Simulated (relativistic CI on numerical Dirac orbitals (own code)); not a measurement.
**Rn: what numerical and physical settings do to a radial Dirac CI calculation**

Reference input:

```
atom Rn  Z=86  charge=0  electrons=86
nucleus A=222  rms_radius_fm=5.6915
hamiltonian dirac-coulomb  breit=on  qed=on  c_scale=1
orbitals kli  potential=per-configuration
slater_scale 1
correlation none
mixing on
grid step=0.0125 r_max=323.6
scf mixing=0.4 start=green max_iterations=150 tolerance=2e-08 node_fill=0.05
configurations
  [Xe] 4f14 5d10 6s2 6p6
  [Xe] 4f14 5d10 6s2 6p5 6d
  [Xe] 4f14 5d10 6s2 6p5 7s
  [Xe] 4f14 5d10 6s2 6p5 7p
  [Xe] 4f14 5d10 6s2 6p4 6d2
end
```

Computed lowest total energy -23552.07010 Ha, first excitation 53224.8 cm⁻¹, 64 SCF steps. Runs with settings changed; * marks those that are bad on purpose:

```tsv
Changed	Outcome	Lowest level	ΔE (Ha)	First excitation (cm⁻¹)	SCF steps	Message
node fill of the KLI weights 0.01	converged	6p⁶ ¹S0	0.0104	53351.6	63	
Slater scale 0.5, start potential previous, nuclear radius 6.2607 fm	converged	6p⁶ ¹S0	1.45	51684.3	57	
start potential thomas-fermi	converged	6p⁶ ¹S0	2.39e-09	53224.8	61	
SCF mixing 0.05, iteration limit 20, grid step 0.006	not converged				36	SCF of 1s2 2s2 2p6 3s2 3p6 3d10 4s2 4p6 4d10 4f14 5s2 5p6 5d10 6s2 6p5 6d did not converge
charge 1 *	refused				0	configuration [Xe] 4f14 5d10 6s2 6p6 has 86 electrons, the ion has 85
iteration limit 2 *	not converged				2	SCF of 1s2 2s2 2p6 3s2 3p6 3d10 4s2 4p6 4d10 4f14 5s2 5p6 5d10 6s2 6p6 did not converge
```

With so few configurations and no correlation, terms lie too far apart (by 10 to 50 % near neutrality), their order can be wrong, and levels of other configurations are missing.
